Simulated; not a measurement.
Isolated molecules relaxed with PBE0-D4/def2-TZVP; ΔE leaves out vibrations. CCSD(T)/CBS is the MP2 limit (def2-TZVPP, def2-QZVPP) plus CCSD(T) − MP2 in def2-TZVPP, frozen cores. This one scheme is used for every species. Functionals use def2-TZVPP. B3LYP here is the variant with VWN-RPA as its local correlation; programs differ in this. HSE06 is defined as in plane-wave codes. def2 core potentials past Kr. For In outer-core shells are correlated without core-valence functions, which leaves a few kJ/mol of doubt a bond. Each species was taken in one conformer, which may not be the lowest.

Reaction (formal exchange of groups at the In–O bond): `C[CH](C)[In]([OH])[CH](C)C` + propane → `C[CH](C)[In]([CH](C)C)[CH](C)C` + H₂O

```tsv
level	ΔE (kJ/mol)	difference from CCSD(T)/CBS
PBE-D4	92.8	4.1
r2SCAN-D4	101.7	13.0
B3LYP-D4	97.3	8.6
r2SCANh-D4	99.1	10.4
r2SCAN0-D4	95.7	7.0
BHLYP-D4	96.1	7.4
r2SCAN	106.3	17.6
HSE06	98.1	9.4
RPA@PBE/def2-TZVPP	84.9	-3.8
HF/CBS(def2)	115.0	26.3
CCSD(T)/CBS	88.7	0
```

Largest T1 diagnostic among the species: 0.013.

The D4 term adds −15.2 kJ/mol with B3LYP and −9.9 kJ/mol with PBE0; it sums over pairs of atoms, weighted by their polarisabilities, and B3LYP, whose exchange is more repulsive, gets the larger term. From r2SCAN to r2SCAN0 (25 % exact exchange), in def2-TZVPP and without D4, ΔE moves by −5.3 kJ/mol.

CCSD(T)/CBS has its own doubt, a few kJ/mol and more with outer-core shells, so smaller differences from it don't rank the levels.

Wall-clock times of runs on species here (3 to 31 atoms): CCSD(T)/def2-QZVPP single point, 1.4 s on 2 threads; CCSD(T)/def2-TZVPP single point (4 runs), 0.3 to 86 s each on 2 to 11 threads, plus one NVIDIA H100 GPU for 2 of the runs. The processor was AMD EPYC 7R13 (where recorded). Some hosts and some GPUs were shared, and the program was a development build.
